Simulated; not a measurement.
Results of a calculation; reference values are marked as such.
Species: Fm XCII. Configuration: [He] 2s2 2p5.

Code: a radial shooting solver on a logarithmic mesh with Libxc functionals. Model: scalar-relativistic Kohn-Sham, BP86, spin-polarised, spherical densities, point nucleus; open shells are filled with parallel spins first (spin-orbit coupling, left out, can overturn this in heavy ions).

Energy parts (eV):
part                       energy
total                  -568682.53
kinetic                 761480.30
electron-nucleus      -1352177.96
Hartree                  27223.29
exchange-correlation     -5208.16

Orbitals (lengths in bohr, moments of r in powers of bohr; r(max) is where P^2 peaks):
orbital,occ.,eigenvalue (eV),r(max),<1/r>
1s up,1,-153677.7,0.006882,145.1
1s down,1,-153656.5,0.006881,145.2
2s up,1,-37564.67,0.04176,34.78
2s down,1,-37529.41,0.04177,34.76
2p up,3,-32116.17,0.03655,27.42
2p down,2,-32077.09,0.03656,27.40

The highest occupied level is 2p down at -32077 eV. The density falls to 0.001 e/bohr^3 at r = 0.23 bohr. Spin moment in Bohr magnetons: 1. Summed over all electrons, <r^2> = 0.01978 bohr^2, which gives a Langevin (diamagnetic) susceptibility term of -0.0157 x 10^-6 cm^3/mol.

The run behind this took 0.08 s on one thread (processor not recorded).
